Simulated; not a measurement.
Reactions of `O[SiH2][SiH2]S`.

Gas-phase electronic energies from the program, PBE0-D4/def2-TZVP geometries. CBS: MP2 limit from def2 TZ/QZ plus the TZ coupled-cluster correction, frozen cores. This one scheme is used for every species. Functionals use def2-TZVPP. For Ge outer-core shells are correlated without core-valence functions, which leaves a few kJ/mol of doubt a bond. Scalar relativity is left out up to krypton. One conformer a species, not always the lowest.

```
                                                 reaction  CCSD(T)/CBS(def2) (eV)
        `O[SiH2][SiH2]S` + `SS` → `O[SiH2]SS` + `[SiH3]S`                       ?
       `O[SiH2][SiH2]S` + CH₃SH → `CS[SiH2][SiH2]S` + H₂O                       ?
          `O[SiH2][SiH2]S` + H₂O → `O[SiH2][SiH2]O` + H₂S                   -0.18
      `O[SiH2][SiH2]S` + `C=N` → `C=N[SiH2][SiH2]O` + H₂S                       ?
        `O[SiH2][SiH2]S` + `BO` → `BO[SiH2]S` + `O[SiH3]`                   -0.97
          `O[SiH2][SiH2]S` + H–F → `F[SiH2][SiH2]S` + H₂O                   -0.40
    `O[SiH2][SiH2]S` + GeH₄ → `S[SiH2][SiH2][GeH3]` + H₂O                    0.53
`O[SiH2][SiH2]S` + `OC(O)F` → `O[SiH2]OC(O)F` + `[SiH3]S`                   -1.23
                  `O[SiH2][SiH2]S` → `O[SiH]` + `[SiH3]S`                    1.87
          `O[SiH2][SiH2]S` + H₂S → `S[SiH2]S` + `O[SiH3]`                   -0.64
```

**Question.** Fill in the missing values. (An estimate is asked.)

**Answer.** Computed: `O[SiH2][SiH2]S` + `SS` → `O[SiH2]SS` + `[SiH3]S`: -0.77 eV; `O[SiH2][SiH2]S` + CH₃SH → `CS[SiH2][SiH2]S` + H₂O: +0.15 eV; `O[SiH2][SiH2]S` + `C=N` → `C=N[SiH2][SiH2]O` + H₂S: +0.27 eV.

Largest T1 diagnostic: 0.016, for `O[SiH]`.

Wall-clock times of runs on species here (2 to 13 atoms): PBE0-D4/def2-TZVPP single point (22 runs), 0.15 to 10 s each; PBE0-D4/def2-TZVP relaxation (22 runs), 0.6 s to 2.5 min each; CCSD(T)/def2-TZVPP single point (22 runs), 0.25 s to 15 min each; PBE0-D4/def2-TZVP vibrational analysis (19 runs), 0.8 s to 3 min each. They ran on 2 to 4 threads of various Arm Neoverse and Intel Xeon processors (where recorded). Some hosts were shared, so the times are rough. The program was a development build.
